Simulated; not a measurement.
Two isomers of CH5FOSi: A = `FCO[SiH3]`, B = `OC(F)[SiH3]`.

Program: an electronic-structure code. Geometries: PBE0-D4/def2-TZVP. ΔE: electronic, gas phase. CCSD(T)/CBS is the MP2 limit (def2-TZVPP, def2-QZVPP) plus CCSD(T) − MP2 in def2-TZVPP, frozen cores. Functionals use def2-TZVPP. B3LYP here is the variant with VWN-RPA as its local correlation; programs differ in this. One conformer a species, not always the lowest.

Q: Which isomer does CCSD(T)/CBS put lower? Give the gap. (Estimate.)

A: Computed: A, by 26.8 kcal/mol.

Q: Give E(B) − E(A) in kcal/mol with MP2/def2-TZVPP, B3LYP-D4, B2PLYP, ωB97M-V, CCSD(T)/def2-TZVPP, HF/def2-TZVPP, B3LYP. (Estimate.)

A: Computed: MP2/def2-TZVPP 28.3, B3LYP-D4 26.6, B2PLYP 27.5, ωB97M-V 26.1, CCSD(T)/def2-TZVPP 27.2, HF/def2-TZVPP 31.6, B3LYP 26.7. None reverses the order clearly.

Q: Does the order hold for the free energy at 298.15 K (harmonic terms from PBE0-D4)? (Best estimate.)

A: the program gave: Yes: G(B) − G(A) = +26.3 kcal/mol, for one conformer each.

Largest T1 diagnostic: 0.012.

At CCSD(T), def2-SVP lies −1.3 kcal/mol from the extrapolated value and def2-TZVPP +0.4 kcal/mol. From r2SCAN to r2SCAN0 (25 % exact exchange), in def2-TZVPP and without D4, E(B) − E(A) moves by +0.9 kcal/mol.

Wall times of runs on species here (9 atoms): PBE0-D4/def2-TZVPP single point (2 runs), 3.3 s each; B97M-V/def2-TZVPP single point (2 runs), 11 s each; MP2/def2-QZVPP single point (2 runs), 22 s each; PBE0-D4/def2-TZVP vibrational analysis (2 runs), 2 to 2.2 min each. They ran on 2 threads of Arm Neoverse V1. The hosts were shared with other jobs. The program was a development build.
